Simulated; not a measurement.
Neutral gadolinium, configuration [Xe] 4f7 5d1 6s2 (the NIST ground configuration).

Method: Dirac Kohn-Sham, PBE, spin-unpolarised, spherical densities, finite nucleus; open shells fill j = l - 1/2 first; Fermi nuclear charge, rms radius 5.1569 fm; computed with a radial shooting solver on a logarithmic mesh with Libxc functionals.

Energy parts (hartree):
| part | energy |
|---|---|
| total | -11279.3169 |
| kinetic | 12298.0702 |
| electron-nucleus | -27707.5580 |
| Hartree | 4379.9757 |
| exchange-correlation | -249.8047 |

Orbitals (lengths in bohr, moments of r in powers of bohr):
| orbital | occ. | eigenvalue (hartree) | <r^4> |
|---|---|---|---|
| 1s1/2 | 2 | -1839.002 | 1.141e-06 |
| 2s1/2 | 2 | -303.4811 | 0.0001809 |
| 2p1/2 | 2 | -288.1876 | 0.0001119 |
| 2p3/2 | 4 | -262.6159 | 0.0001470 |
| 3s1/2 | 2 | -67.26202 | 0.007029 |
| 3p1/2 | 2 | -60.62982 | 0.006391 |
| 3p3/2 | 4 | -55.38444 | 0.007836 |
| 3d3/2 | 4 | -43.92582 | 0.005675 |
| 3d5/2 | 6 | -42.78306 | 0.006044 |
| 4s1/2 | 2 | -13.53874 | 0.1733 |
| 4p1/2 | 2 | -10.95597 | 0.1973 |
| 4p3/2 | 4 | -9.78909 | 0.2416 |
| 4d3/2 | 4 | -5.53288 | 0.3458 |
| 4d5/2 | 6 | -5.32196 | 0.3693 |
| 5s1/2 | 2 | -1.81909 | 5.957 |
| 5p1/2 | 2 | -1.10964 | 10.11 |
| 5p3/2 | 4 | -0.95024 | 13.10 |
| 4f5/2 | 6 | -0.32433 | 2.841 |
| 4f7/2 | 1 | -0.29670 | 3.107 |
| 6s1/2 | 2 | -0.15059 | 526.7 |
| 5d3/2 | 1 | -0.09695 | 211.4 |
| 5d5/2 | 0 | -0.08724 | 250.0 |

The highest occupied level is 5d3/2 at -2.638 eV. The density falls to 0.001 e/bohr^3 at r = 5.24 bohr.

The run behind this took 0.12 s on one thread (processor not recorded).
